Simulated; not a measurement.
`F[SiH2]S[SiH2]F`. The species carries charge 0 and has multiplicity 1.

Z-matrix (Å, degrees):
```
Si
S 1 2.124
F 1 1.595 2 110.6
H 1 1.479 2 110.7 3 -118.8
H 1 1.477 2 107.2 3 117.5
Si 2 2.124 1 97.9 3 85.7
F 6 1.595 2 110.6 1 85.8
H 6 1.479 2 110.7 1 -32.9
H 6 1.477 2 107.2 1 -156.7
```

Question: What are the harmonic wavenumbers in cm⁻¹ at PBE0-D4/def2-TZVP (finite differences of forces, unscaled)? (An estimate is asked.)

Answer: the program gave: 39, 49, 132, 231, 251, 503, 516, 579, 655, 740, 757, 869, 873, 884, 926, 949, 954, 2250, 2256, 2271, 2274.

Question: Is this a minimum?

Answer: Yes, all 21 modes are real.

Question: Give the ideal-gas thermochemistry at 298.15 K and 1 bar (rigid rotor, harmonic oscillator; point group C2, symmetry number 2).

Answer: Zero-point energy 113.4 kJ/mol; H(298) − E = 135.4 kJ/mol; entropy 366.2 J/(mol·K), of which translation 169.6, rotation 112.3, vibration 84.3; G(298) − E = 26.3 kJ/mol. Modes under 100 cm⁻¹ are hindered rotations or soft bends, so the harmonic entropy is rough.

Wall times of runs on this molecule (9 atoms): PBE0-D4/def2-TZVP relaxation, 27 s; PBE0-D4/def2-TZVP vibrational analysis, 2 min. They ran on 4 threads of Arm Neoverse V2. The hosts were shared, so the times are rough. The program was a development build.
